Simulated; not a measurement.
# 1,2-elimination

Start structure (CH6GaN, singlet), relaxed at PBE0-D4/def2-TZVP:

Ga1  (-0.746, -0.040, -0.001)
N2  (-0.284, -0.448, 1.710)
C3  (0.691, 0.360, -1.276)
H4  (1.675, 0.295, -0.808)
H5  (-2.282, -0.045, -0.305)
H6  (0.662, -0.483, 2.049)
H7  (-0.947, -0.666, 2.434)
H8  (0.661, -0.338, -2.116)
H9  (0.569, 1.365, -1.687)
(Å)

The step: CH₆GaN ([CH3][GaH][NH2]) → CH₃Ga ([CH2][GaH]) + NH₃ (still joined by a long Ga–N bond); bonds formed: N2–H4; bonds broken: C3–H4; bonds weakened to dative contacts: Ga1–N2. Basis: def2-TZVPP and def2-QZVPP; cores frozen in the correlated methods. Filled d shells of the heavier atoms are correlated. The def2 sets are not built for correlating such inner shells, so the correlated values are less sure here. Extrapolation: Hartree–Fock as exp(−7.88 √X), correlation as X^−2.97. Energies below are by CCSD(T) at an estimated basis limit (MP2 extrapolated from triple and quadruple zeta, plus CCSD(T) − MP2 in triple zeta).

(1) What are the electronic barrier and the energy of the step, from the start structure to the end structure? (An estimate is asked for; the value comes from the calculation.)

T1 diagnostic: at most 0.015. The restricted Hartree–Fock reference is unstable towards an unrestricted one at one or more of these structures.

## Answers

(1) By the calculation: Barrier 287.7 kJ/mol; step energy 187.5 kJ/mol (uphill); reverse barrier, their difference, 100.1 kJ/mol. Barrier and step energy count from the start structure, the reverse barrier from the end structure.

The saddle point: One imaginary mode of 1561i cm⁻¹.
| pair | start (Å) | saddle (Å) | end (Å) |
| --- | --- | --- | --- |
| N2–H4 | 3.28 | 1.27 | 1.01 |
| Ga1–N2 | 1.82 | 2.05 | 2.15 |
| C3–H4 | 1.09 | 1.52 | 2.91 |

Zero-point energy (harmonic, PBE0-D4): ZPE is 178.3 kJ/mol at the start and 166.1 kJ/mol at the saddle, so the barrier goes from 287.7 to 275.4 kJ/mol.

Labels in which every atom is bracketed show which atoms are joined, not bond orders.

For scale, one of the runs: CCSD(T)/def2-TZVPP, 194 basis functions (an equivalent command: `dft run in.yaml --threads 4`). Time: 50 s of wall clock on 4 CPU threads; the host was shared. Peak host memory: 2.2 GiB.
